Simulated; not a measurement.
Reactions of `C[NH][Al]([F])[Cl]`.

Isolated molecules relaxed with PBE0-D4/def2-TZVP; ΔE leaves out vibrations. CCSD(T)/CBS is the MP2 limit (def2-TZVPP, def2-QZVPP) plus CCSD(T) − MP2 in def2-TZVPP, frozen cores. This one scheme is used for every species. Functionals use def2-TZVPP. Triplets are unrestricted, without spin–orbit coupling. For Se outer-core shells are correlated without core-valence functions, which leaves a few kJ/mol of doubt a bond. Scalar relativity is left out up to krypton. One conformer a species, not always the lowest.

```csv
reaction,B2PLYP (kJ/mol),MP2/CBS(def2) (kJ/mol),CCSD(T)/CBS(def2) (kJ/mol)
`C[NH][Al]([F])[Cl]` + H–F → `C[NH][Al]([F])[F]` + HCl,-24,-15,-18
`C[NH][Al]([F])[Cl]` + NH₃ → `[NH2][Al]([F])[Cl]` + CH₃NH₂,-2,0,0
`C[NH][Al]([F])[Cl]` + CH₄ → `C[NH][Al]([CH3])[F]` + HCl,165,168,163
`C[NH][Al]([F])[Cl]` + `OC[SeH]` → `COC[SeH]` + `[NH2][Al]([F])[Cl]`,-7,-7,-7
`C[NH][Al]([F])[Cl]` + HCl → `C[NH][Al]([Cl])[Cl]` + H–F,24,13,17
`C[NH][Al]([F])[Cl]` → `[CH2]` (triplet) + `[NH2][Al]([F])[Cl]`,384,401,391
`C[NH][Al]([F])[Cl]` + CH₄ → `C[NH][Al]([CH3])[Cl]` + H–F,189,180,179
```

Largest T1 diagnostic: 0.012, for `C[NH][Al]([F])[F]`.

Wall-clock times of runs on species here (2 to 12 atoms): PBE0-D4/def2-TZVPP single point (14 runs), 0.15 to 5 s each; PBE0-D4/def2-TZVP vibrational analysis (13 runs), 1.2 s to 3.8 min each. They ran on 2 to 4 threads of various AMD EPYC and Arm Neoverse processors (where recorded). Some hosts were shared, and the program was a development build.
